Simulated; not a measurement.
Geometry (Å), basis def2-TZVPD:
```xyz
2

Ge     0.00000     0.00000    -1.55357
Te     0.00000     0.00000     0.95604
```

Output of a run of the program:

```
WARN dft: RAYON_NUM_THREADS=1 ignored (pool sized by the plan → 1); use --threads N
Functional definition: CAM-B3LYP
integrals: 0.05 GiB planned
891 factors; their error is unknown
integrals: 0.08 GiB planned
218 factors; integrals over basis functions are off by at most 9.3e-5 eV
mean field: 0.71 GiB planned
mean field evaluation 1: about -63801.4257 eV, gradient 2.3e1 eV
mean field evaluation 2: about -63777.4488 eV, gradient 6.2e1 eV
mean field evaluation 4: about -63805.4135 eV, gradient 3.3e0 eV
mean field evaluation 8: about -63805.4603 eV, gradient 5.3e-2 eV
mean field evaluation 16: about -63805.7598 eV, gradient 1.6e-3 eV
mean field evaluation 32: about -63806.5296 eV, gradient 1.1e-1 eV
mean field -63806.52978055 eV, -2344.8467198158 hartree, gradient 1.6e-5 eV, S^2 0.757173; 5 other end points of the search recorded, 0 dependent functions left out
the calculation of the forces begins
reference -63806.52986836 eV, -2344.8467230428 hartree; 28, 27 occupied and 85, 86 virtual orbitals, 891 factors
Total energy: -63806.52986836 eV, -2344.8467230428 hartree
Atom 0 at    -0.000000    -0.000000    -1.553573 Å, force    -0.000000    -0.000000     0.446150 eV/Å
Atom 1 at     0.000000     0.000000     0.956045 Å, force     0.000000     0.000000    -0.446150 eV/Å
Dipole moment:     0.000000     0.000000    -0.568578 e Å
```

Q: Write an input that produces this run.

A: This is not unique; one that fits is 
Input:
```yaml
crystal:
  periodic: [false, false, false]
  atoms:
    - {symbol: Ge, position_ang: [-0.00000000, -0.00000000, -1.55357291]}
    - {symbol: Te, position_ang: [0.00000000, 0.00000000, 0.95604486]}
basis:
  gaussian:
    orbitals: def2-TZVPD
hamiltonian:
  xc: {name: CAM-B3LYP}
total_charge: 1
magnetization: {spin_polarized: true, initial_magnetization: 1}
output: {forces: true}
```
